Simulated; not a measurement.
Nudged elastic band run: Si16F

Input file:

```yaml
crystal:
  lattice:
    - [0.0, 5.43, 5.43]
    - [5.43, 0.0, 5.43]
    - [5.43, 5.43, 0.0]
  atoms:
    - { symbol: Si, position: [-0.00759201, 0.00346166, 0.00218254] }
    - { symbol: Si, position: [0.12297722, 0.1315519, 0.11363649] }
    - { symbol: Si, position: [0.04432251, -0.01499772, 0.48546409] }
    - { symbol: Si, position: [0.12273008, 0.13182218, 0.63207168] }
    - { symbol: Si, position: [-0.00750524, 0.50172207, 0.00219428] }
    - { symbol: Si, position: [0.12104876, 0.62604003, 0.12672282] }
    - { symbol: Si, position: [-0.00779066, 0.50174079, 0.50410018] }
    - { symbol: Si, position: [0.1227984, 0.6131709, 0.63201864] }
    - { symbol: Si, position: [0.50296447, 0.00334255, -0.0098519] }
    - { symbol: Si, position: [0.62000543, 0.12613637, 0.12715508] }
    - { symbol: Si, position: [0.50278113, 0.00330658, 0.50393994] }
    - { symbol: Si, position: [0.6502451, 0.11635243, 0.61675719] }
    - { symbol: Si, position: [0.49668993, 0.50087933, 0.00125787] }
    - { symbol: Si, position: [0.61997482, 0.62642531, 0.12713388] }
    - { symbol: Si, position: [0.50283165, 0.48969406, 0.50396911] }
    - { symbol: Si, position: [0.62008338, 0.6265522, 0.62659379] }
    - { symbol: F, position: [0.33718883, 0.88727687, 0.38806203] }
magnetization:
  spin_polarized: true
basis:
  ecutwfc: 420.0
kpoints:
  mp_grid: { grid: [2, 2, 2] }
hamiltonian:
  xc: lda
scf:
  occupations: { method: gaussian, width: 0.02 }
  lower_state_search: "off"
neb:
  images: 5
  f_tol: 0.05
  initial_path: idpp
  max_iterations: 78
  spring: 10.0
  final_atoms:
    - { symbol: Si, position: [0.00864626, -0.02578781, 0.00853951] }
    - { symbol: Si, position: [0.12157883, 0.1215646, 0.12134517] }
    - { symbol: Si, position: [-0.00128039, 0.00478703, 0.49820111] }
    - { symbol: Si, position: [0.12161121, 0.12156315, 0.63531605] }
    - { symbol: Si, position: [-0.00675556, 0.50174853, -0.00684451] }
    - { symbol: Si, position: [0.1402786, 0.57967346, 0.13988189] }
    - { symbol: Si, position: [-0.00665312, 0.50179005, 0.51162015] }
    - { symbol: Si, position: [0.12154926, 0.63230848, 0.62300041] }
    - { symbol: Si, position: [0.4983368, 0.00464783, -0.00125249] }
    - { symbol: Si, position: [0.63556636, 0.12157851, 0.12136421] }
    - { symbol: Si, position: [0.49837173, 0.00476085, 0.49820504] }
    - { symbol: Si, position: [0.62417706, 0.12765147, 0.62408529] }
    - { symbol: Si, position: [0.51195811, 0.50175619, -0.00686044] }
    - { symbol: Si, position: [0.62328068, 0.63233013, 0.12122156] }
    - { symbol: Si, position: [0.49899473, 0.50334505, 0.49878381] }
    - { symbol: Si, position: [0.62327495, 0.63231818, 0.62300804] }
    - { symbol: F, position: [0.2378274, 1.28715874, 0.23731783] }
  order_check: true
```

Launched with:

```bash
$ dft run input.yaml --threads 2 --pin off --max-ram 5120MiB --backend cpu --events-out ev --progress --plain --runs-dir out
```

Output, in part (warnings, iteration lines):

```
NEB end point (image 0): max|allowed force component| = 1.749e-2 eV/Å (the criterion of neb.relax_end_points is 1.000e-2)
NEB end point (image 6): max|allowed force component| = 8.335e-3 eV/Å (the criterion of neb.relax_end_points is 1.000e-2)
NEB iter   1: max|band force component| = 1.007e0 eV/Å  barrier→ = 0.7938 eV  barrier← = 0.7939 eV  Δτ_max = 0.0612 Å  (88 SCF iters)
NEB iter   2: max|band force component| = 4.216e-1 eV/Å  barrier→ = 0.5907 eV  barrier← = 0.5908 eV  CI = image 3  Δτ_max = 0.1686 Å  (40 SCF iters)
NEB iter   3: max|band force component| = 2.108e-1 eV/Å  barrier→ = 0.5655 eV  barrier← = 0.5656 eV  CI = image 3  Δτ_max = 0.0388 Å  (40 SCF iters)
NEB iter   4: max|band force component| = 8.581e-2 eV/Å  barrier→ = 0.5584 eV  barrier← = 0.5585 eV  CI = image 3  Δτ_max = 0.1959 Å  (36 SCF iters)
NEB iter   5: max|band force component| = 3.368e-1 eV/Å  barrier→ = 0.5544 eV  barrier← = 0.5545 eV  CI = image 3  Δτ_max = 0.0998 Å  (36 SCF iters)
NEB iter   6: max|band force component| = 2.523e-1 eV/Å  barrier→ = 0.5528 eV  barrier← = 0.5529 eV  CI = image 3  Δτ_max = 0.0498 Å  (36 SCF iters)
NEB iter   7: max|band force component| = 1.020e-1 eV/Å  barrier→ = 0.5521 eV  barrier← = 0.5522 eV  CI = image 3  Δτ_max = 0.0992 Å  (37 SCF iters)
NEB iter   8: max|band force component| = 1.282e-1 eV/Å  barrier→ = 0.5519 eV  barrier← = 0.5520 eV  CI = image 3  Δτ_max = 0.0500 Å  (37 SCF iters)
[... lines left out ...]
NEB iter  11: max|band force component| = 8.737e-2 eV/Å  barrier→ = 0.5518 eV  barrier← = 0.5519 eV  CI = image 3  Δτ_max = 0.0251 Å  (30 SCF iters)
NEB iter  12: max|band force component| = 1.049e-1 eV/Å  barrier→ = 0.5518 eV  barrier← = 0.5519 eV  CI = image 3  Δτ_max = 0.0505 Å  (31 SCF iters)
NEB iter  13: max|band force component| = 2.280e-1 eV/Å  barrier→ = 0.5518 eV  barrier← = 0.5519 eV  CI = image 3  Δτ_max = 0.0364 Å  (30 SCF iters)
```

It converged. By the program's own check the climbing image is of a kind that is not told: the force calls were inconclusive, a negative curvature could not be distinguished from the path's own, the only one lies far off the path, or fixed occupations may fill a level only in part (lowest curvatures found: -2.01 and 0.73 eV/Å²). Limits of this set-up: coarse k mesh.

Final band (atoms are numbered from 1 in the order of the input):

```json
{"image": "0", "path coordinate (Å)": "0.00", "energy (eV)": "0.00", "Si3–F17 (Å)": "1.84", "Si6–F17 (Å)": "4.64"}
{"image": "1", "path coordinate (Å)": "0.42", "energy (eV)": "0.13", "Si3–F17 (Å)": "2.05", "Si6–F17 (Å)": "4.28"}
{"image": "2", "path coordinate (Å)": "0.83", "energy (eV)": "0.41", "Si3–F17 (Å)": "2.19", "Si6–F17 (Å)": "3.87"}
{"image": "3", "path coordinate (Å)": "1.25", "energy (eV)": "0.55", "Si3–F17 (Å)": "2.30", "Si6–F17 (Å)": "3.47"}
{"image": "4", "path coordinate (Å)": "2.02", "energy (eV)": "0.16", "Si3–F17 (Å)": "2.61", "Si6–F17 (Å)": "2.79"}
{"image": "5", "path coordinate (Å)": "2.78", "energy (eV)": "0.01", "Si3–F17 (Å)": "2.69", "Si6–F17 (Å)": "2.48"}
{"image": "6", "path coordinate (Å)": "3.55", "energy (eV)": "0.00", "Si3–F17 (Å)": "2.84", "Si6–F17 (Å)": "1.83"}
```

Run time: 4.9 min on 2 threads of INTEL(R) XEON(R) PLATINUM 8581C CPU @ 2.10GHz (Emerald Rapids), on a shared host, peak memory 1.5 GiB.
